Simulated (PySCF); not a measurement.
The PySCF input:
```python
from pyscf import gto, scf, dft

mol = gto.Mole()
mol.atom = '''
    C     0.11969841    0.72071728   -0.00763830
    N    -0.08484190   -0.65766184    0.00683957
    H    -0.51938453   -1.00090422    0.85240262
    H    -0.52837018   -1.01721263   -0.82720202
    H     0.46666690    1.15768540    0.90941225
    H     0.45679066    1.13976065   -0.93666007
'''
mol.basis = '3-21g'
mol.spin = 1
mol.verbose = 4
mol.build()

mf = dft.UKS(mol)
mf.xc = 'm06'
mf.kernel()
mf.analyze()
```

Task: Estimate the dipole moment that M06/3-21G (PySCF) returns for this input.

Result: 1.33 D

Task: Predict the total energy from M06/3-21G.

Result: -94.6202 Eh

Task: Estimate the HOMO energy that M06/3-21G returns for this input.

Result: -3.43 eV

Task: What is the computed number of basis functions (M06/3-21G)?

Result: 26

These values belong to the state on which the SCF converged, which isn't shown to be the lowest.
